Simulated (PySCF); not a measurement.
Gas-phase reaction: 2 SnH3Cl + C4H6 (cyclic) + 2 CCl → 2 SnCl2 + 3 C2H4

Energies from PySCF, thermal terms from the rigid-rotor harmonic-oscillator model, ideal gas at 1 bar. † marks an energy on the PBE0/def2-TZVP geometry and frequencies. CCSD(T) freezes the core. Open shells (unrestricted): CCl (multiplicity 2); the rest are closed-shell singlets. Spin-orbit splitting is ignored; it lowers the true energy and changes the entropy of CCl. Sn: scalar-relativistic def2 core potential, no spin-orbit coupling. SnH3Cl: computed as isolated molecules; such fragments, hydroxides, amides, oligomers or adducts are transient or little studied in the gas. CCSD(T) isn't extrapolated to the basis-set limit.

ωB97M-V/def2-TZVP† gives ΔH°(298 K) = -1241 kJ.

### Question
What do r2SCAN/def2-TZVP†, ωB97X-V/def2-TZVP†, CCSD(T)/def2-TZVPP† give?

### Answer
r2SCAN/def2-TZVP†: -1246 kJ; ωB97X-V/def2-TZVP†: -1210 kJ; CCSD(T)/def2-TZVPP†: -1216 kJ. For scale, ΔH°(298 K) is -1241 kJ at this level, -1210 kJ at ωB97X-V/def2-TZVP†, and runs from -1472 to -1132 kJ over the 18 levels computed.
